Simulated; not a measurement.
The same group exchange along the group F, Cl, Br.

Computed with an electronic-structure code on PBE0-D4/def2-TZVP structures; ΔE is electronic, products minus reactants. CCSD(T)/CBS adds triple-zeta CCSD(T) − MP2 to the extrapolated MP2 energy (def2 sets, frozen cores). This one scheme is used for every species. Functionals use def2-TZVPP. B3LYP here is the variant with VWN-RPA as its local correlation; programs differ in this. For Br outer-core shells are correlated without core-valence functions, which leaves a few kJ/mol of doubt a bond. Scalar relativity is left out up to krypton. Each species was taken in one conformer, which may not be the lowest.

| reaction | ωB97X-V (kJ/mol) | MP2/CBS(def2) (kJ/mol) | B3LYP-D4 (kJ/mol) | PBE-D4 (kJ/mol) |
| --- | --- | --- | --- | --- |
| `NCBF` + `BC` → `CBCN` + `BF` | 4 | 1 | 3 | 2 |
| `NCBCl` + `BC` → `CBCN` + `BCl` | 4 | 5 | 5 | 5 |
| `NCBBr` + `BC` → `CBCN` + `BBr` | 5 | 7 | 5 | 6 |

(1) Give the CCSD(T)/CBS values in the same order. (Best estimate.)

Largest T1 diagnostic: 0.013, for `BF`.

Results:

(1) Computed: 2, 4, 5 kJ/mol.

Wall times of runs on species here (4 to 12 atoms): PBE-D4/def2-TZVPP single point (8 runs), 0.4 to 3.4 s each on 2 to 4 threads; PBE0-D4/def2-TZVP vibrational analysis (7 runs), 2.1 s to 3.1 min each on 2 threads. They ran on Arm Neoverse V1 or Arm Neoverse V2 (where recorded). Some hosts were shared with other jobs. The program was a development build.
